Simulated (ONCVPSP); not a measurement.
## Logarithmic derivatives: Si (Z = 14), ONCV

- Element: silicon
- Generator: ONCVPSP 4.0.1
- Type: optimised norm-conserving Vanderbilt (ONCV)
- Functional: PBEsol
- Relativity: scalar-relativistic
- Frozen core: [He]
- Valence charge: 12
- Reference configuration: 2s2 2p6 3s2 3p2
- Partial waves: 2s+3s: rc 0.80 bohr, ncon 3, nbas 6, qcut 12.5 1/bohr, 2 projectors; 2p+3p: rc 0.90 bohr, ncon 5, nbas 9, qcut 16.5 1/bohr, 3 projectors, debl 1.9 Ha; d scattering state at 0.29 Ha: rc 0.80 bohr, ncon 5, nbas 10, qcut 13 1/bohr, 1 projector
- Local potential: polynomial inside 0.65 bohr (lpopt 5, dvloc0 6 Ha)
- Core correction: Teter function fitted to the true core (icmod 2), fcfact 0.3

The phase is arctan(r·R′/R) of the radial function R(r), unwrapped; energies in Ha, scanned from -7 to 5 Ha. A pole is an energy at which the radial function vanishes at the test radius. The pseudo phase is shifted by a multiple of π to meet the all-electron one at the reference energy, and phase errors are pseudo minus all-electron; the curves can meet again beyond the range given. Levels narrower than the energy grid can be missing from the lists of poles.

```tsv
channel	radius (bohr)	reference energy (Ha)	poles, all-electron	poles, pseudo	unbroken range about the reference energy with phases within 0.05 rad	phase error 1 Ha above the reference energy (rad)
s	0.81	-0.40	-2.37	-2.37	the whole range	+0.000
p	0.92	-0.15	-2.29	-2.29	the whole range	-0.000
d	0.81	0.29	none	none	the whole range	+0.000
```

Phases in the d channel:

| E (Ha) | all-electron | pseudo |
| --- | --- | --- |
| -6.96 | 1.151 | 1.151 |
| -6.64 | 1.140 | 1.140 |
| -6.32 | 1.129 | 1.129 |
| -6.00 | 1.117 | 1.117 |
| -5.68 | 1.104 | 1.105 |
| -5.36 | 1.091 | 1.091 |
| -5.04 | 1.076 | 1.076 |
| -4.72 | 1.060 | 1.060 |
| -4.40 | 1.043 | 1.043 |
| -4.08 | 1.025 | 1.025 |
| -3.76 | 1.005 | 1.005 |
| -3.44 | 0.983 | 0.983 |
| -3.12 | 0.959 | 0.959 |
| -2.80 | 0.933 | 0.933 |
| -2.48 | 0.904 | 0.904 |
| -2.16 | 0.872 | 0.873 |
| -1.84 | 0.837 | 0.837 |
| -1.52 | 0.798 | 0.798 |
| -1.20 | 0.755 | 0.755 |
| -0.88 | 0.706 | 0.706 |
| -0.56 | 0.651 | 0.651 |
| -0.24 | 0.590 | 0.590 |
| 0.08 | 0.522 | 0.522 |
| 0.40 | 0.445 | 0.445 |
| 0.72 | 0.359 | 0.360 |
| 1.04 | 0.265 | 0.266 |
| 1.36 | 0.163 | 0.163 |
| 1.68 | 0.053 | 0.054 |
| 2.00 | -0.061 | -0.061 |
| 2.32 | -0.179 | -0.178 |
| 2.64 | -0.295 | -0.294 |
| 2.96 | -0.408 | -0.407 |
| 3.28 | -0.516 | -0.514 |
| 3.60 | -0.615 | -0.613 |
| 3.92 | -0.706 | -0.704 |
| 4.24 | -0.788 | -0.786 |
| 4.56 | -0.862 | -0.859 |
| 4.88 | -0.928 | -0.925 |

The ONCVPSP run behind this needed 3.7 s of wall time on one thread (processor not recorded).
